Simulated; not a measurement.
Values are calculated unless marked as measured or tabulated.
All-electron atom: No II in [Xe] 4f14 5d10 5f14 6s1 6p6 7s1 6d1 (not the ground configuration). Code: a radial shooting solver on a logarithmic mesh with Libxc functionals. Model: Dirac Kohn-Sham, LDA (Slater exchange, Perdew-Zunger correlation), spin-unpolarised, spherical densities, finite nucleus; open shells fill j = l - 1/2 first; Fermi nuclear charge, rms radius 5.9 fm (estimated from 0.836 A^(1/3) + 0.57 fm).

Spin-orbit splittings of the eigenvalues, e(l+1/2) - e(l-1/2), with zeta = 2 splitting/(2l+1) and mean radii in bohr:

shell	occ.	splitting (eV)	zeta (eV)	<r> j=l-1/2	<r> j=l+1/2
2p	6	6479	4320	0.03806	0.04975
3p	6	1533	1022	0.1169	0.1378
3d	10	290.0	116.0	0.1180	0.1240
4p	6	419.9	280.0	0.2666	0.3062
4d	10	73.67	29.47	0.2993	0.3105
4f	14	20.71	5.918	0.2922	0.2975
5p	6	111.3	74.18	0.5607	0.6438
5d	10	16.32	6.527	0.7004	0.7286
5f	14	2.407	0.6878	1.013	1.051
6p	6	17.26	11.50	1.332	1.615
6d	1	0.8183	0.3273	2.620	2.816
6f	0	0.001782	0.0005092	12.66	12.71
7p	0	1.470	0.9803	4.019	4.750

Run time: the run behind this needed 0.2 s on one thread (processor not recorded).
